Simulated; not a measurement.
Isolated molecules relaxed with PBE0-D4/def2-TZVP; ΔE leaves out vibrations. CCSD(T)/CBS is the MP2 limit (def2-TZVPP, def2-QZVPP) plus CCSD(T) − MP2 in def2-TZVPP, frozen cores. DFT in def2-TZVPP. One conformer a species, not always the lowest.

Reaction (formal exchange of groups at the Si–Si bond): `C[Si]([SiH3])(Cl)Cl` + anisole → `C[Si](Cl)(Cl)c1ccccc1` + `CO[SiH3]`

`C[Si]([SiH3])(Cl)Cl`:

Z-matrix (Å, degrees):
```
C
Si 1 1.854
H 1 1.092 2 110.1
H 1 1.092 2 110.2 3 119.9
H 1 1.092 2 110.2 3 -119.9
Si 2 2.337 1 115.8 3 180.0
Cl 2 2.061 1 108.5 3 -58.6
Cl 2 2.061 1 108.5 3 58.6
H 6 1.485 2 109.2 1 179.9
H 6 1.487 2 109.5 1 -59.9
H 6 1.487 2 109.5 1 59.8
```

`COc1ccccc1`:

Z-matrix (Å, degrees):
```
C
O 1 1.405
H 1 1.096 2 111.6
H 1 1.089 2 106.3 3 118.9
H 1 1.096 2 111.6 3 -122.3
C 2 1.353 1 117.8 3 61.1
C 6 1.394 2 115.9 1 180.0
C 6 1.391 2 124.3 1 -0.0
C 7 1.381 6 120.0 2 180.0
H 7 1.083 6 118.5 2 0.0
C 8 1.390 6 119.5 2 -180.0
H 8 1.082 6 121.0 2 -0.0
C 9 1.391 7 120.6 6 0.0
H 9 1.084 7 119.3 6 180.0
H 11 1.084 8 119.0 6 180.0
H 13 1.083 9 120.4 7 -180.0
```

`C[Si](Cl)(Cl)c1ccccc1`:

Cartesian coordinates in Å:
```
C 2.680 0.959 0.778
Si 1.689 -0.593 0.595
Cl 1.638 -1.574 2.402
Cl 2.645 -1.846 -0.727
C -0.047 -0.316 0.013
C -0.505 0.972 -0.267
C -1.805 1.183 -0.704
C -2.663 0.106 -0.866
C -2.221 -1.181 -0.591
C -0.924 -1.389 -0.155
H 2.764 1.477 -0.180
H 3.685 0.713 1.126
H 2.217 1.628 1.506
H 0.155 1.824 -0.145
H -2.148 2.189 -0.918
H -3.679 0.269 -1.207
H -2.891 -2.024 -0.717
H -0.588 -2.399 0.057
```

`CO[SiH3]`:

```xyz
9

C     0.147   -1.350    0.091
O     0.521   -0.091    0.597
Si   -0.075    1.314   -0.010
H    -0.931   -1.521    0.191
H     0.673   -2.118    0.660
H     0.419   -1.456   -0.966
H     0.541    2.407    0.776
H    -1.560    1.358    0.114
H     0.267    1.457   -1.453
```

```json
{"level": "r2SCANh-D4", "ΔE (eV)": "-1.36"}
{"level": "PBE0", "ΔE (eV)": "-1.21"}
{"level": "CAM-B3LYP", "ΔE (eV)": "-1.41"}
{"level": "CCSD/CBS(def2)", "ΔE (eV)": "-1.54"}
```

What does CCSD(T)/CBS give? (Best estimate.)

Computed: -1.52 eV. The listed levels differ from it by 0.16, 0.31, 0.11, -0.02 eV.

Largest T1 diagnostic among the species: 0.011.

From BLYP to BHLYP (50 % exact exchange), in def2-TZVPP and without D4, ΔE moves by −0.21 eV. Leaving LDA and LC-ωPBE aside and taking each functional with its dispersion term where it has one, the values, not all of them listed here, spread over 0.39 eV, from BHLYP-D4 to PBE-D4. LDA lies +0.06 eV from PBE without D4.

CCSD(T)/CBS has its own doubt, a few kJ/mol and more with outer-core shells, so smaller differences from it don't rank the levels.

Wall times of runs on species here (9 to 18 atoms): PBE-D4/def2-TZVPP single point (4 runs), 2.4 to 6 s each on 2 to 6 threads, plus one NVIDIA H100 GPU for 2 of the runs; r2SCANh-D4/def2-TZVPP single point (4 runs), 4.5 to 9.5 s each on 2 to 6 threads, plus one NVIDIA H100 GPU for 2 of the runs; MP2/def2-QZVPP single point (4 runs), 11 to 28 s each on 2 to 6 threads, plus one NVIDIA H100 GPU for 2 of the runs; PBE0-D4/def2-TZVP vibrational analysis (3 runs), 80 s to 4.5 min each on 2 to 4 threads, plus one NVIDIA H100 GPU for one of the runs. The processor was AMD EPYC 7R13 (where recorded). Some hosts and some GPUs were shared, and the program was a development build.
